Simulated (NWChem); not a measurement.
|  | SMILES | formula | geometry optimised at |
|---|---|---|---|
| A | [Si]=S | SiS, singlet | PBE0/def2-SVP |
| B | FC(F)(F)Cl | CClF3 | PBE0/def2-SVP |
| C | C(C(F)(F)F)(F)(F)F | C2F6 | PBE0/def2-SVP |
| D | C=CBr | C2H3Br | PBE0/def2-SVP |

Q: Rank by dipole moment, lowest first, as NWChem gives it at PBE0/def2-TZVPD. Flexible species stand in one conformer each, which need not be the lowest.

A: C (0.00 D), B (0.31 D), D (1.43 D), A (1.77 D)
